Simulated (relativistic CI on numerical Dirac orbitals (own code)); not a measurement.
# Energy levels of Sg⁶⁷⁺

Computed by Dirac-Coulomb-Breit CI, KLI orbitals optimised for each configuration, model QED, unscaled Slater integrals (own radial code, finite nucleus).

Configurations in the expansion (outside the closed core [Ar] 3d10): 4s2 4p6 4d3, 4s2 4p6 4d2 4f, 4s2 4p5 4d4, 4s 4p6 4d4, 4s 4p6 4d3 4f, 4s2 4p6 4d 4f 5s, 4s2 4p6 4d2 5s, 4s2 4p6 4d2 5p, 4s2 4p6 4d2 5d, 4s2 4p5 4d3 5s, 4s2 4p6 4d 4f2, 4s2 4p6 4f3, 4s 4p6 4d 4f3, 4s2 4p6 4f2 5s, 4s2 4p6 4f2 5p, 4s2 4p6 4d 5s2, 4s2 4p6 4f 5s2, 4s 4p6 4d 4f 5s2, 4s2 4p6 5s2 5p. Double excitations out of closed p, d and f shells are left out; levels of such configurations are missing from the list, as are those of other unlisted configurations, and high levels can miss mixing partners. These lack a partner that the ground configuration has and come out too high: 4s2 4p6 4d2 5d, 4s2 4p5 4d3 5s.

The lowest level is 4s2 4p6 4d3 2D_3/2, with 43 % of that term; Hund's rules for 4s2 4p6 4d3 give 4F with J = 3/2, of which the calculation keeps J, while another term leads.

```
No.  Configuration  Term     J   E (eV)    %  Lifetime (s)        jj configuration (%)
  1    4s2 4p6 4d3    2D   3/2    0.000   43                             4d3/2^3 (100)
  2    4s2 4p6 4d3    4F   5/2  115.459   77      5.94e-08         4d3/2^2 4d5/2 (100)
  3    4s2 4p6 4d3    4P   3/2  118.928   38      7.69e-08         4d3/2^2 4d5/2 (100)
  4    4s2 4p6 4d3    2H   9/2  122.595   50                       4d3/2^2 4d5/2 (100)
  5    4s2 4p6 4d3    4P   1/2  122.692   55      2.07e-07         4d3/2^2 4d5/2 (100)
  6    4s2 4p6 4d3    2G   7/2  122.935   51      3.11e-05          4d3/2^2 4d5/2 (99)
  7    4s2 4p6 4d3    2D   5/2  139.146   53      1.01e-06          4d3/2^2 4d5/2 (99)
  8    4s2 4p6 4d3    4F   7/2  236.586   74      3.61e-08         4d3/2 4d5/2^2 (100)
  9    4s2 4p6 4d3    4F   9/2  240.463   47      6.06e-08         4d3/2 4d5/2^2 (100)
 10    4s2 4p6 4d3    4P   3/2  242.847   40      3.39e-08         4d3/2 4d5/2^2 (100)
 11    4s2 4p6 4d3    2P   1/2  244.993   55      4.93e-08         4d3/2 4d5/2^2 (100)
 12    4s2 4p6 4d3    4P   5/2  245.092   49      5.65e-08          4d3/2 4d5/2^2 (99)
 13    4s2 4p6 4d3    2H  11/2  246.922  100      1.63e-07         4d3/2 4d5/2^2 (100)
 14    4s2 4p6 4d3    2F   7/2  252.120   73      1.28e-07         4d3/2 4d5/2^2 (100)
 15    4s2 4p6 4d3    2F   5/2  252.448   47      9.75e-08         4d3/2 4d5/2^2 (100)
 16    4s2 4p6 4d3    2D   3/2  265.737   85      8.09e-08          4d3/2 4d5/2^2 (99)
 17    4s2 4p5 4d4   2P°   3/2  287.840   20      2.58e-11        4p3/2^3 4d3/2^4 (99)
 18    4s2 4p6 4d3    2G   9/2  361.541   46      3.26e-08               4d5/2^3 (100)
 19    4s2 4p6 4d3    2P   3/2  369.850   46      3.18e-08               4d5/2^3 (100)
 20    4s2 4p6 4d3    2D   5/2  376.246   56      2.95e-08                4d5/2^3 (99)
 21    4s2 4p5 4d4   4D°   5/2  397.355   29      2.87e-11  4p3/2^3 4d3/2^3 4d5/2 (98)
 22    4s2 4p5 4d4   4P°   1/2  403.505   27      1.69e-11  4p3/2^3 4d3/2^3 4d5/2 (99)
 23    4s2 4p5 4d4   2D°   3/2  404.422   26      3.31e-11  4p3/2^3 4d3/2^3 4d5/2 (99)
 24    4s2 4p5 4d4   2F°   7/2  404.576   25      3.33e-11  4p3/2^3 4d3/2^3 4d5/2 (98)
 25    4s2 4p5 4d4   4F°   9/2  404.813   26      3.50e-11  4p3/2^3 4d3/2^3 4d5/2 (99)
 26    4s2 4p5 4d4   2H°  11/2  408.301   31      7.22e-11  4p3/2^3 4d3/2^3 4d5/2 (99)
 27    4s2 4p5 4d4   2G°   7/2  410.311   21      2.08e-11  4p3/2^3 4d3/2^3 4d5/2 (98)
 28    4s2 4p5 4d4   2F°   5/2  413.649   24      2.01e-11  4p3/2^3 4d3/2^3 4d5/2 (97)
 29    4s2 4p5 4d4   4D°   3/2  417.631   21      1.90e-11  4p3/2^3 4d3/2^3 4d5/2 (97)
 30    4s2 4p5 4d4   4D°   5/2  419.075   22      1.29e-11  4p3/2^3 4d3/2^3 4d5/2 (96)
```

Energies count from the lowest computed level; ° marks odd parity; lifetimes are radiative, by E1, M1, E2, M2, E3 decay to levels of this space only; some are left blank where a channel outside the calculation adds to the decay or the decay crosses a small, uncertain gap. Filled j subshells are mostly left out of the jj labels.

The mean weight of the leading LS term, summed over parents, in these 30 levels is 45 %, and that of the leading jj configuration (from the same eigenvectors) 99 %, so jj coupling describes them better and the LS labels are nominal.

At this charge energies of transitions that change n are usually good to better than 1 %, and those within a shell (Δn = 0) to a few per cent.

LS names give the leading component of a level, which can be under half, so a name can repeat, a term be missing and a line seem to break the LS rules.

Timing: the run behind this took 1.3 s of wall time on one thread of Intel Xeon 6975P-C (Granite Rapids). The host was shared with other jobs.
